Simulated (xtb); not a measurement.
H7Ge3, charge +1, singlet, from a rough starting geometry (a state made from the parent by changing its charge); GFN2-xTB run with xtb.

xtb was given this input:
```
$ xtb mol.xyz --gfn 2 --chrg 1 --opt vtight --json

# file mol.xyz
10

Ge     2.14859109     0.51920110    -0.14803431
Ge     0.03264639    -0.86487074    -0.39411582
Ge    -2.02164433     0.30277006     0.49192614
H      3.60639602     0.01789769     0.03734331
H      2.44817091     2.08640769    -0.08146009
H      0.20671601    -1.05713626    -1.82857461
H      0.67320869    -2.15334549     0.20066862
H     -3.05933752    -0.83573001     0.46971913
H     -2.28866969     1.30909354    -0.46224934
H     -1.67802643     0.72072821     1.84486252
```

Output, abridged:

```
   ID    Z sym.   atoms
    1   32 Ge     1-3
    2    1 H      4-10

           -------------------------------------------------
          |                Calculation Setup                |
           -------------------------------------------------

           -------------------------------------------------
          |                 G F N 2 - x T B                 |
           -------------------------------------------------

          ...................................................
          :                      SETUP                      :
          :.................................................:
          :  # basis functions                  37          :
          :  # atomic orbitals                  34          :
          :  # shells                           16          :
          :  # electrons                        18          :
          :  max. iterations                   250          :
          :  Hamiltonian                  GFN2-xTB          :
          :  restarted?                      false          :
          :  GBSA solvation                  false          :
          :  PC potential                    false          :
          :  electronic temp.          300.0000000     K    :
          :  accuracy                    1.0000000          :
          :  -> integral cutoff          0.2500000E+02      :
          :  -> integral neglect         0.1000000E-07      :
          :  -> SCF convergence          0.1000000E-05 Eh   :
          :  -> wf. convergence          0.1000000E-03 e    :
          :  Broyden damping             0.4000000          :
          :  net charge                          1          :
          :  unpaired electrons                  0          :
          ...................................................

 iter      E             dE          RMSdq      gap      omega  full diag
   1     -8.9145379 -0.891454E+01  0.184E+01    2.50       0.0  T
   2     -8.9349783 -0.204404E-01  0.113E+01    2.60       1.0  T
   3     -8.8940104  0.409679E-01  0.390E+00    3.14       1.0  T
   4     -8.9361605 -0.421501E-01  0.260E+00    2.59       1.0  T
   5     -8.9393701 -0.320962E-02  0.679E-01    2.81       1.0  T
   6     -8.9397048 -0.334716E-03  0.391E-01    2.82       1.0  T
   7     -8.9398572 -0.152422E-03  0.707E-02    2.86       1.0  T
   8     -8.9398654 -0.823036E-05  0.291E-02    2.86       1.1  T
   9     -8.9398662 -0.744875E-06  0.714E-03    2.86       4.4  T
[...]
 * total energy  :    -8.8969412 Eh     change       -0.1364141E-05 Eh
 * total energy  :    -8.8969427 Eh     change       -0.1535646E-05 Eh
 * total energy  :    -8.8969446 Eh     change       -0.1909581E-05 Eh
 * total energy  :    -8.8969468 Eh     change       -0.2164048E-05 Eh
 * total energy  :    -8.8969496 Eh     change       -0.2805187E-05 Eh
 * total energy  :    -8.8969538 Eh     change       -0.4186133E-05 Eh
 * total energy  :    -8.8969582 Eh     change       -0.4380422E-05 Eh
 * total energy  :    -8.8969611 Eh     change       -0.2903540E-05 Eh
 * total energy  :    -8.8969629 Eh     change       -0.1825457E-05 Eh
 * total energy  :    -8.8969642 Eh     change       -0.1300363E-05 Eh
 * total energy  :    -8.8969646 Eh     change       -0.4219822E-06 Eh
 * total energy  :    -8.8969647 Eh     change       -0.5831134E-07 Eh
   *** GEOMETRY OPTIMIZATION CONVERGED AFTER 61 ITERATIONS ***
         :: total energy              -8.896964660657 Eh    ::
[...]
     6   1 H        0.931     0.056     2.250     2.345
     7   1 H        0.931     0.057     2.232     2.336
     8   1 H        0.939     0.086     1.916     2.164
     9   1 H        0.939     0.078     1.996     2.209
    10   1 H        0.939     0.076     2.014     2.219

 Mol. C6AA /au·bohr⁶  :       2579.305889
 Mol. C8AA /au·bohr⁸  :     180775.608519
 Mol. α(0) /au        :         91.261571

Wiberg/Mayer (AO) data.
largest (>0.10) Wiberg bond orders for each atom

 ---------------------------------------------------------------------------
     #   Z sym  total        # sym  WBO       # sym  WBO       # sym  WBO
 ---------------------------------------------------------------------------
     1  32 Ge   2.443 --     5 H    0.815     4 H    0.815     2 Ge   0.599
     2  32 Ge   3.206 --     6 H    0.778     7 H    0.777     3 Ge   0.625
                             1 Ge   0.599     5 H    0.120     4 H    0.119
     3  32 Ge   3.298 --     8 H    0.809    10 H    0.809     9 H    0.808
                             2 Ge   0.625
     4   1 H    0.994 --     1 Ge   0.815     2 Ge   0.119
     5   1 H    0.995 --     1 Ge   0.815     2 Ge   0.120
     6   1 H    0.997 --     2 Ge   0.778
     7   1 H    0.997 --     2 Ge   0.777
     8   1 H    0.976 --     3 Ge   0.809
     9   1 H    0.994 --     3 Ge   0.808
    10   1 H    0.994 --     3 Ge   0.809
 ---------------------------------------------------------------------------

Topologies differ in total number of bonds
Writing topology from bond orders to xtbtopo.mol

molecular dipole:
                 x           y           z       tot (Debye)
 q only:        0.364       0.127       0.018
   full:        0.622       0.109      -0.028       1.606
molecular quadrupole (traceless):
                xx          xy          yy          xz          yz          zz
 q only:       12.354       1.849      -5.454      -2.160       0.367      -6.900
  q+dip:       11.411       2.775      -5.639      -1.414      -0.484      -5.772
   full:       11.801       0.630      -4.882      -2.753       1.163      -6.918

optimized geometry written to: xtbopt.xyz

           -------------------------------------------------
          | TOTAL ENERGY               -8.896964660657 Eh   |
          | GRADIENT NORM               0.000075114077 Eh/α |
          | HOMO-LUMO GAP               2.874539044339 eV   |
           -------------------------------------------------
```
